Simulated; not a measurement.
`[CH3][InH][PH2]` + `CCO` → `CC[O][InH][CH3]` + PH₃  (cleavage of the In–P bond)

Calculated with an electronic-structure code (gas phase, PBE0-D4/def2-TZVP geometries, no zero-point term in ΔE). CBS: MP2 limit from def2 TZ/QZ plus the TZ coupled-cluster correction, frozen cores. This one scheme is used for every species. Functionals use def2-TZVPP. def2 core potentials past Kr. For In outer-core shells are correlated without core-valence functions, which leaves a few kJ/mol of doubt a bond. Each species was taken in one conformer, which may not be the lowest.

CCSD(T)/CBS gives +10.6 kJ/mol.

(1) Another level gave +23.7 kJ/mol. Which?
A. PBE-QIDH/def2-TZVPP
B. r2SCANh/def2-TZVPP
C. PBE0/def2-TZVPP
D. ωB97X-V/def2-TZVPP

(2) What do rigid-rotor, harmonic-oscillator terms from PBE0-D4/def2-TZVP frequencies (298.15 K, 1 bar) make of the CCSD(T)/CBS value? (Best estimate.)

Largest T1 diagnostic among the species: 0.015.

Answers

(1) A. PBE-QIDH 23.7, ωB97X-V 11.8, r2SCANh 19.2, PBE0 28.6 kJ/mol.

(2) Computed: ΔZPE = -8.7 kJ/mol, ΔH = +2.8 kJ/mol, ΔS = -24 J/(mol·K), ΔG = +9.9 kJ/mol. Modes under 50 cm⁻¹ make the entropy rough.

From BLYP to BHLYP (50 % exact exchange), in def2-TZVPP and without D4, ΔE moves by +8.5 kJ/mol. The D4 term adds −5.0 kJ/mol with B3LYP and −3.0 kJ/mol with PBE0; it sums over pairs of atoms, weighted by their polarisabilities, and B3LYP, whose exchange is more repulsive, gets the larger term.

B3LYP here is the variant with VWN-RPA as its local correlation; programs differ in this.

CCSD(T)/CBS has its own doubt, a few kJ/mol and more with outer-core shells, so smaller differences from it don't rank the levels.

Wall times of runs on species here (4 to 14 atoms): PBE0-D4/def2-TZVPP single point (4 runs), 0.65 to 3.5 s each on 2 threads, plus one NVIDIA H100 GPU for one of the runs; PBE0-D4/def2-TZVP vibrational analysis (4 runs), 8.5 s to 1.9 min each on 2 threads, plus one NVIDIA H100 GPU for one of the runs. They ran on AMD EPYC 7R13 or Arm Neoverse V2 (where recorded). Some hosts and some GPUs were shared, and the program was a development build.
